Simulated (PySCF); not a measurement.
B(F)(OH)(OMe) (CH4BFO2), SMILES O(B(O)F)C. Heavy atoms are numbered as in [B:1]([F:2])([OH:3])[O:5][CH3:6]. Hydrogens are named by the atom that carries them.

Geometry optimised at PBE0-D3(BJ)/def2-SVP. One conformer was computed; it need not be the lowest.

Level of theory: B3LYP/def2-TZVP (PySCF).

Atomic charges (e), one atom of each kind:

```json
[
 {"atom": "B1", "IAO": "0.74", "Mulliken": "0.45", "meta-Löwdin": "0.66"},
 {"atom": "F2", "IAO": "-0.35", "Mulliken": "-0.27", "meta-Löwdin": "-0.33"},
 {"atom": "O3 (OH)", "IAO": "-0.59", "Mulliken": "-0.43", "meta-Löwdin": "-0.54"},
 {"atom": "H on O3", "IAO": "0.38", "Mulliken": "0.33", "meta-Löwdin": "0.36"},
 {"atom": "O5", "IAO": "-0.42", "Mulliken": "-0.28", "meta-Löwdin": "-0.39"},
 {"atom": "C6 (CH3)", "IAO": "-0.18", "Mulliken": "-0.15", "meta-Löwdin": "-0.10"},
 {"atom": "H on C6", "IAO": "0.14", "Mulliken": "0.11", "meta-Löwdin": "0.11"}
]
```

### Question
Give the Mayer and Wiberg (Löwdin basis) orders of the bonds. (An estimate is asked for; the answer gives what the named calculation found.)

### Answer

```csv
bond,Mayer,Wiberg
B1–F2,1.15,2.04
B1–O3,1.30,1.99
B1–O5,1.31,1.88
O5–C6,0.89,1.41
```
